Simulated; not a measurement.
H, configuration 1s1.

Method: Dirac Kohn-Sham, LDA (Slater exchange, VWN5 correlation), spin-unpolarised, spherical densities, point nucleus; computed with a radial shooting solver on a logarithmic mesh with Libxc functionals.

Energy parts (hartree):
part                    energy
total                 -0.44568
kinetic                0.42504
electron-nucleus      -0.92102
Hartree                0.28283
exchange-correlation  -0.23253

Orbitals (lengths in bohr, moments of r in powers of bohr; r(max) is where P^2 peaks):
orbital  occ.  eigenvalue (hartree)  <r^4>    <r>  r(max)  <r^2>
1s1/2       1              -0.23347  39.15  1.673   1.056  3.816

The highest occupied level is 1s1/2 at -6.353 eV. For comparison, the ionisation energy in NIST's Atomic Spectra Database is 13.598 eV (theoretical). In exact Kohn-Sham theory the highest level is minus the ionisation energy, but local and semilocal functionals leave it too shallow, through self-interaction and a potential that decays too fast; potentials with the right tail come closer.

Beside tabulated values, note that spin-unpolarised runs miss the spin-polarisation part of the exchange energy of open shells.

The run behind this took 0.02 s of wall time on one thread of Intel Xeon Platinum 8488C. The host was shared, so the time is rough.
